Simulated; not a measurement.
Isolated molecules relaxed with PBE0-D4/def2-TZVP; ΔE leaves out vibrations. CCSD(T)/CBS is the MP2 limit (def2-TZVPP, def2-QZVPP) plus CCSD(T) − MP2 in def2-TZVPP, frozen cores. This one scheme is used for every species. Functionals use def2-TZVPP. For Ge outer-core shells are correlated without core-valence functions, which leaves a few kJ/mol of doubt a bond. Scalar relativity is left out up to krypton. Each species was taken in one conformer, which may not be the lowest.

Consider the formal exchange of groups at a Ge–B bond: `F[BH][GeH2][SH]` + `COCS` → `[CH3][GeH2][SH]` + `FBOCS`.

```csv
level,ΔE (kJ/mol)
ωB97M-V,-237.3
r2SCAN,-233.2
PBE0,-228.4
MP2/def2-TZVPP,-247.3
CCSD(T)/def2-TZVPP,-237.7
HF/def2-QZVPP,-244.8
MP2/CBS(def2),-245.9
CCSD/CBS(def2),-237.8
```

(1) What does CCSD(T)/CBS give? (Best estimate.)

Largest T1 diagnostic among the species: 0.013.

Answers

(1) Computed: -236.2 kJ/mol. The listed levels differ from it by -1.1, 3.0, 7.8, -11.1, -1.5, -8.6, -9.7, -1.6 kJ/mol.

From PBE to PBE0 (25 % exact exchange), in def2-TZVPP and without D4, ΔE moves by −9.1 kJ/mol.

CCSD(T)/CBS has its own doubt, a few kJ/mol and more with outer-core shells, so smaller differences from it don't rank the levels.

Wall times of runs on species here (8 to 10 atoms): PBE0-D4/def2-TZVPP single point (4 runs), 2.4 to 6 s each; PBE0-D4/def2-TZVP vibrational analysis (3 runs), 81 s to 5.4 min each. They ran on 2 to 4 threads of AMD EPYC 7R13 or Intel Xeon Platinum 8259CL (where recorded). Some hosts were shared, so the times are rough. The program was a development build.
